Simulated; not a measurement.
Program: an electronic-structure code. Geometries: PBE0-D4/def2-TZVP. ΔE: electronic, gas phase. CBS: MP2 limit from def2 TZ/QZ plus the TZ coupled-cluster correction, frozen cores. Functionals use def2-TZVPP. Elements past krypton have def2 core potentials. For Hf, Se outer-core shells are correlated without core-valence functions, which leaves a few kJ/mol of doubt a bond. Scalar relativity is left out up to krypton. Each species was taken in one conformer, which may not be the lowest.

Consider the ligand exchange at the Hf–Se bond: `C[Se][Hf]([Cl])([Cl])[Cl]` + `CC(C)N` → `CC(C)[NH][Hf]([Cl])([Cl])[Cl]` + `C[SeH]`.

| level | ΔE (eV) |
| --- | --- |
| PBE-QIDH | 0.18 |
| CCSD(T)/def2-SVP | -0.09 |

What does CCSD(T)/CBS give? (An estimate is asked.)

Computed: +0.15 eV. The listed levels differ from it by 0.03, -0.24 eV.

Largest T1 diagnostic among the species: 0.013.

Leaving LDA and LC-ωPBE aside and taking each functional with its dispersion term where it has one, the values, not all of them listed here, spread over 0.15 eV, from CAM-B3LYP-D4 to PBE-QIDH. LDA lies −0.04 eV from PBE without D4. At CCSD(T), def2-SVP lies −0.24 eV from the extrapolated value and def2-TZVPP −0.05 eV.

CCSD(T)/CBS has its own doubt, a few kJ/mol and more with outer-core shells, so smaller differences from it don't rank the levels.

Wall-clock times of runs on species here: PBE0-D4/def2-TZVP vibrational analysis (3 runs), 43 s to 3.8 min each. They ran on 2 to 5 threads of AMD EPYC 7R13 or Arm Neoverse V2 (where recorded), plus one NVIDIA H100 GPU for one of the runs. Some shared hosts and GPUs; development build.
